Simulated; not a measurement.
Ionisation ladder of mendelevium, from Md LXVII to Md LXXXVIII. Each ion is in the ground configuration listed by NIST, and IE = E(next ion) - E(this ion). All-electron calculation, scalar-relativistic Kohn-Sham, LDA (Slater exchange, VWN5 correlation), spin-polarised, spherical densities, finite nucleus; open shells are filled with parallel spins first (spin-orbit coupling, left out, can overturn this in heavy ions); Fermi nuclear charge, rms radius 5.89 fm (estimated from 0.836 A^(1/3) + 0.57 fm). Program: a radial shooting solver on a logarithmic mesh with Libxc functionals.

species          configuration  E (hartree)  IE, Delta-SCF (eV)  <r> HOMO (bohr)  IE, NIST (eV)    kind  error (eV)
Md LXVII     [Ar] 3d10 4s2 4p5  -31772.8318              4934.6            0.266           4800  theory      +134.6
Md LXVIII    [Ar] 3d10 4s2 4p4  -31591.4870              5017.6            0.265           4890  theory      +127.6
Md LXIX      [Ar] 3d10 4s2 4p3  -31407.0951              5122.0            0.264           4970  theory      +152.0
Md LXX       [Ar] 3d10 4s2 4p2  -31218.8661              5207.3            0.263           5580  theory      -372.7
Md LXXI      [Ar] 3d10 4s2 4p1  -31027.5004              5291.5            0.262           5680  theory      -388.5
Md LXXII         [Ar] 3d10 4s2  -30833.0401              5965.5            0.248           5930  theory       +35.5
Md LXXIII        [Ar] 3d10 4s1  -30613.8136              6062.8            0.247           6030  theory       +32.8
Md LXXIV             [Ar] 3d10  -30391.0084              9560.4            0.119           9430  theory      +130.4
Md LXXV               [Ar] 3d9  -30039.6709              9751.6            0.118           9620  theory      +131.6
Md LXXVI              [Ar] 3d8  -29681.3058              9943.7            0.118           9810  theory      +133.7
Md LXXVII             [Ar] 3d7  -29315.8817             10136.5            0.117          10020  theory      +116.5
Md LXXVIII            [Ar] 3d6  -28943.3740             10329.6            0.116          10220  theory      +109.6
Md LXXIX              [Ar] 3d5  -28563.7679             10576.3            0.116          10410  theory      +166.3
Md LXXX               [Ar] 3d4  -28175.0944             10775.8            0.115          10930  theory      -154.2
Md LXXXI              [Ar] 3d3  -27779.0901             10976.1            0.114          11130  theory      -153.9
Md LXXXII             [Ar] 3d2  -27375.7246             11177.1            0.114          11350  theory      -172.9
Md LXXXIII            [Ar] 3d1  -26964.9747             11378.4            0.113          11560  theory      -181.6
Md LXXXIV                 [Ar]  -26546.8272             12550.6            0.126          12130  theory      +420.6
Md LXXXV          [Ne] 3s2 3p5  -26085.6020             12730.2            0.125          12310  theory      +420.2
Md LXXXVI         [Ne] 3s2 3p4  -25617.7776             12906.9            0.125          12500  theory      +406.9
Md LXXXVII        [Ne] 3s2 3p3  -25143.4572             13135.4            0.124          12680  theory      +455.4
Md LXXXVIII       [Ne] 3s2 3p2  -24660.7405             13318.0            0.124          14560  theory     -1242.0

Reference values: NIST Atomic Spectra Database (exp. = measured, semi-emp. = semi-empirical, theory = theoretical value adopted there). The ionisation energy per charge of the ion left behind rises most, in proportion, at Md LXXIV ([Ar] 3d10), from 83.053 to 129.19 eV. Open shells are spherical and high-spin; term and fine-structure splittings are not resolved. Spin-orbit splitting is averaged out at the scalar-relativistic level.

Timing: 23 timed runs behind this needed 0.11 to 0.18 s of wall time each (median 0.13 s), on one thread (processor not recorded).
